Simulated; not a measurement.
The numbers below are computed, except where a source is named.
Au V, 75 electrons, occupied as [Xe] 4f14 5d5 6d2 (not the ground configuration). Code: a radial shooting solver on a logarithmic mesh with Libxc functionals. Model: scalar-relativistic Kohn-Sham, r2SCAN, spin-polarised, spherical densities, finite nucleus; open shells are filled with parallel spins first (spin-orbit coupling, left out, can overturn this in heavy ions); meta-GGA in the generalised Kohn-Sham scheme; Fermi nuclear charge, rms radius 5.4371 fm.

Normalised radial functions P(r) = r R(r), r in bohr:

r,6d up
0.0008582,0.0000
0.001365,0.0000
0.002154,0.0000
0.003425,0.0001
0.005404,0.0004
0.008595,0.0012
0.01356,0.0040
0.02157,0.0124
0.03403,0.0338
0.05412,0.0783
0.08538,0.1314
0.1358,0.1160
0.2142,-0.0523
0.3407,-0.2065
0.5376,-0.0087
0.8482,0.3271
1.349,0.1794
2.128,-0.4323
3.385,-0.6395
5.341,-0.2096
8.494,-0.0106

6d up: eigenvalue -26.242 eV, 3 radial nodes at r = 0.192, 0.543, 1.57 bohr, <r> = 3.19 bohr, 90 % of the charge inside 4.49 bohr.

The calculation behind this took 0.32 s (wall time) on one thread (processor not recorded).
